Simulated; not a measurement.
Reactions of CH7FSi2, SMILES `FC[SiH2][SiH3]`.

Gas-phase electronic energies from the program, PBE0-D4/def2-TZVP geometries. CBS: MP2 limit from def2 TZ/QZ plus the TZ coupled-cluster correction, frozen cores. This one scheme is used for every species, atoms too. Functionals use def2-TZVPP. B3LYP here is the variant with VWN-RPA as its local correlation; programs differ in this. No spin–orbit coupling; open shells (•) take unrestricted orbitals. Spin–orbit coupling would lower the free atoms: a little for C, F, Si. def2 core potentials past Kr. Bonds to Se, Sn are less sure, by a few kJ/mol each and by 10 to 20 or more in all where they break to atoms, as the def2 sets lack core-valence functions. Scalar relativity is left out up to krypton. Each species was taken in one conformer, which may not be the lowest. Close contacts that the SMILES don't draw, and that count in the energies: Al···F 2.01 Å in `FC[SiH2][NH][AlH2]`.

| reaction | B3LYP-D4 (kJ/mol) | HF/CBS(def2) (kJ/mol) | r2SCAN-D4 (kJ/mol) | MP2/CBS(def2) (kJ/mol) | CCSD(T)/CBS(def2) (kJ/mol) |
| --- | --- | --- | --- | --- | --- |
| `FC[SiH2][SiH3]` + `[CH3][AlH][C](=N)O` → `N=C(O)[SiH2][SiH3]` + `[CH3][AlH][CH2]F` | 10 | 11 | 10 | 11 | 11 |
| `FC[SiH2][SiH3]` + `[AlH2][NH][SiH3]` → `[AlH2][N]([SiH3])[SiH3]` + `FC[SiH3]` | -48 | -60 | -43 | -60 | -52 |
| `FC[SiH2][SiH3]` + `[SnH4]` → `FC[SiH2][SnH3]` + SiH₄ | -27 | -27 | -24 | -38 | -31 |
| `FC[SiH2][SiH3]` → C• + F• + 7 H• + 2 Si• | 3508 | 2641 | 3509 | 3510 | 3512 |
| `FC[SiH2][SiH3]` + H₂Se → `[SiH3][SeH]` + `FC[SiH3]` | -54 | -70 | -53 | -68 | -59 |
| `FC[SiH2][SiH3]` + `FBS` → `FB(S)[SiH2][SiH3]` + `CF` | -9 | 1 | -11 | -7 | -9 |
| `FC[SiH2][SiH3]` + H₂O → `OC[SiH2][SiH3]` + H–F | 6 | 13 | 5 | -3 | 1 |
| `FC[SiH2][SiH3]` + `[NH2][AlH2]` → `FC[SiH2][NH][AlH2]` + SiH₄ | -74 | -90 | -76 | -89 | -82 |
| `FC[SiH2][SiH3]` → `F[SiH2]C[SiH3]` | -242 | -264 | -246 | -277 | -258 |
| `FC[SiH2][SiH3]` + `S[SiH2]Cl` → `FCS[SiH2]Cl` + `[SiH3][SiH3]` | 20 | 24 | 19 | 19 | 21 |

Largest T1 diagnostic: 0.015, for `N=C(O)[SiH2][SiH3]`.

Wall-clock times of runs on species here (2 to 12 atoms): PBE0-D4/def2-TZVPP single point (24 runs), 0.15 to 3.8 s each; B3LYP-D4/def2-TZVPP single point (24 runs), 0.25 to 7 s each; r2SCAN-D4/def2-TZVPP single point (24 runs), 0.45 to 6.5 s each; PBE0-D4/def2-TZVP relaxation (24 runs), 0.76 to 69 s each; CCSD(T)/def2-TZVPP single point (24 runs), 0.25 s to 3.3 min each; PBE0-D4/def2-TZVP vibrational analysis (16 runs), 0.8 s to 3 min each. They ran on 2 to 4 threads of various AMD EPYC, Arm Neoverse and Intel Xeon processors (where recorded). Some hosts were shared, and the program was a development build.
